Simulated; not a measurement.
Two structures of CH5AlOS, singlet, reached by relaxing down either side of one saddle point (PBE0-D4/def2-TZVP). Energies are electronic, without zero-point energy. Basis: def2-TZVPP and def2-QZVPP; cores frozen in the correlated methods. Extrapolation: Hartree–Fock as exp(−7.88 √X), correlation as X^−2.97. First:

| atom | x (Å) | y (Å) | z (Å) |
| --- | --- | --- | --- |
| Al1 | -0.3222 | -0.2898 | -0.1069 |
| O2 | -0.5013 | -1.5995 | 0.9580 |
| S3 | -1.7062 | -0.2973 | -1.7932 |
| H4 | -2.2835 | -1.4403 | -1.3825 |
| C5 | 0.9910 | 1.1235 | 0.1102 |
| H6 | 0.0336 | -1.7274 | 1.7391 |
| H7 | 0.8846 | 1.6191 | 1.0797 |
| H8 | 0.8943 | 1.8852 | -0.6672 |
| H9 | 2.0096 | 0.7266 | 0.0629 |

Second:

Al1  (-0.433, 0.093, -0.642)
O2  (-0.516, -1.565, 0.426)
S3  (-2.006, -0.351, -1.869)
H4  (-1.336, -1.834, -0.062)
C5  (1.014, 1.163, 0.081)
H6  (-0.647, -1.644, 1.378)
H7  (0.822, 1.443, 1.122)
H8  (1.143, 2.083, -0.491)
H9  (1.959, 0.613, 0.057)
(Å)

Problem. Which bonds change from the first to the second?

Solution. CH₅AlOS ([CH3][Al]([OH])[SH]) → CH₃AlS ([CH3][Al][S]) + H₂O (still joined by a long Al–O bond); bonds formed: O2–H4; bonds broken: S3–H4; bonds weakened to dative contacts: Al1–O2.

Problem. Give the saddle point's structure and its height above each. (Judge from chemistry; the value comes from the calculation.)

Solution. The calculation gives: 37.16 kcal/mol above the first and 4.31 kcal/mol above the second (CCSD(T) at an estimated basis limit (MP2 extrapolated from triple and quadruple zeta, plus CCSD(T) − MP2 in triple zeta)).
```csv
atom,x (Å),y (Å),z (Å)
Al1,-0.3534,-0.0018,-0.4737
O2,-0.5352,-1.6256,0.4265
S3,-1.9803,-0.5283,-1.6620
H4,-1.4216,-1.6107,-0.3305
C5,1.0536,1.2016,0.0857
H6,-0.7827,-1.7647,1.3458
H7,0.8833,1.5591,1.1054
H8,1.1124,2.0726,-0.5699
H9,2.0239,0.6978,0.0726
```

No T1 diagnostic of these runs exceeds 0.015.

Labels in which every atom is bracketed show which atoms are joined, not bond orders.

For scale, one of the runs: CCSD(T)/def2-TZVPP, 216 basis functions, launched by `dft run in.yaml --threads 4 --pin off --events-out ev --progress --plain --max-ram 9574MiB`. The run took 55 s on 4 CPU threads of an Intel Xeon Platinum 8488C (shared host), with 3 GiB of host memory at its peak.
